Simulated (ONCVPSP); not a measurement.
# thorium: excitation energies, all-electron against ONCV

```
Element                 : thorium (Th)
Generator               : ONCVPSP 4.0.1
Type                    : optimised norm-conserving Vanderbilt (ONCV)
Functional              : LDA (Perdew-Wang 92)
Relativity              : scalar-relativistic
Frozen core             : [Xe] 4f14 5d10
Valence charge          : 12
Reference configuration : 6s2 6p6 6d3 7s1
Partial waves           : 6s+7s: rc 2.85 bohr, ncon 4, nbas 7, qcut 5.3 1/bohr, 2 projectors; 6p: rc 2.70 bohr, ncon 4, nbas 7, qcut 6.4 1/bohr, 3 projectors, debl 2.1 Ha; 6d: rc 4.00 bohr, ncon 3, nbas 8, qcut 4 1/bohr, 3 projectors, debl 0.7 Ha; f scattering state at 0.02 Ha: rc 4.05 bohr, ncon 5, nbas 8, qcut 2.6 1/bohr, 3 projectors, debl 1.4 Ha
Local potential         : polynomial inside 2.40 bohr (lpopt 5, dvloc0 0 Ha)
Core correction         : polynomial model core, fcfact 0.7
```

In the f channel the program set the typed energies aside and used -0.112, 1.288, 2.688 Ha.

Energies are relative to the spin-unpolarised reference configuration 6s2 6p6 6d3 7s1; without spin polarisation the order of configurations can differ from experiment.

```csv
valence configuration,charge,ΔE all-electron (eV),error AE − PS (meV)
6s2 6p6 6d2 7s2,0,-1.461,-1.6
6s2 6p6 6d2 7s1,+1,5.628,+1.0
6s2 6p6 6d2 7s0,+2,18.102,-2.4
6s2 6p6 6d1 7s2 7p1,0,0.850,-4.9
```

Levels in the configuration 6s2 6p6 6d2 7s0:

| level | all-electron (eV) | pseudo (eV) |
| --- | --- | --- |
| 6s | -59.168 | -59.191 |
| 6p | -36.371 | -36.370 |
| 6d | -15.103 | -15.098 |

Run time: the ONCVPSP run behind this took 8.3 s of wall time on one thread (processor not recorded).
